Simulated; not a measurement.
Calculated with an electronic-structure code (gas phase, PBE0-D4/def2-TZVP geometries, no zero-point term in ΔE). CCSD(T)/CBS is the MP2 limit (def2-TZVPP, def2-QZVPP) plus CCSD(T) − MP2 in def2-TZVPP, frozen cores. DFT in def2-TZVPP. B3LYP here is the variant with VWN-RPA as its local correlation; programs differ in this. Scalar relativity is left out up to krypton. Each species was taken in one conformer, which may not be the lowest.

Consider the isomerisation: `C[SiH2][O][ZnH]` → `[SiH3]C[O][ZnH]`.

`C[SiH2][O][ZnH]`:

```xyz
10

C     1.092    1.370    0.305
Si    0.515   -0.382    0.045
O    -1.082   -0.416   -0.245
Zn   -2.514   -1.402   -0.542
H     2.168    1.392    0.500
H     0.893    1.982   -0.578
H     0.583    1.825    1.158
H     0.848   -1.195    1.255
H     1.269   -0.980   -1.100
H    -3.773   -2.194   -0.799
```

`[SiH3]C[O][ZnH]`:

```xyz
10

Si    0.785   -0.872   -0.535
C     0.572    0.288    0.936
O    -0.322    1.315    0.592
Zn   -1.893    1.147   -0.240
H     1.434   -0.167   -1.672
H     1.522   -2.136   -0.252
H    -0.613   -1.211   -0.964
H     0.234   -0.278    1.818
H     1.537    0.732    1.217
H    -3.256    1.183   -0.900
```

CCSD(T)/CBS gives +240.9 kJ/mol.

(1) Another level gave +233.7 kJ/mol. Which?
A. CCSD(T)/def2-TZVPP
B. PBE-D4/def2-TZVPP
C. PBE0/def2-TZVPP
D. B3LYP/def2-TZVPP

Largest T1 diagnostic among the species: 0.017.

## Answers

(1) D. B3LYP 233.7, PBE0 228.4, CCSD(T)/def2-TZVPP 239.1, PBE-D4 214.3 kJ/mol.

From PBE to PBE0 (25 % exact exchange), in def2-TZVPP and without D4, ΔE moves by +12.3 kJ/mol. In def2-TZVPP, CCSD(T) changes the Hartree–Fock value by −17.0 kJ/mol (the triples alone add −4.1 kJ/mol) and MP2 by −6.3 kJ/mol.

Wall-clock times of runs on species here (10 atoms): PBE-D4/def2-TZVPP single point (2 runs), 2.7 to 3.5 s each on 2 to 4 threads; PBE0-D4/def2-TZVPP single point (2 runs), 3.6 to 4.6 s each on 2 to 4 threads; PBE0-D4/def2-TZVP relaxation (2 runs), 34 to 55 s each on 2 to 4 threads, plus one NVIDIA H100 GPU for one of the runs; PBE0-D4/def2-TZVP vibrational analysis, 2.3 min on one NVIDIA H100 GPU, with 2 threads. They ran on AMD EPYC 7R13 or Arm Neoverse V1. The hosts and some GPUs were shared, and the program was a development build.
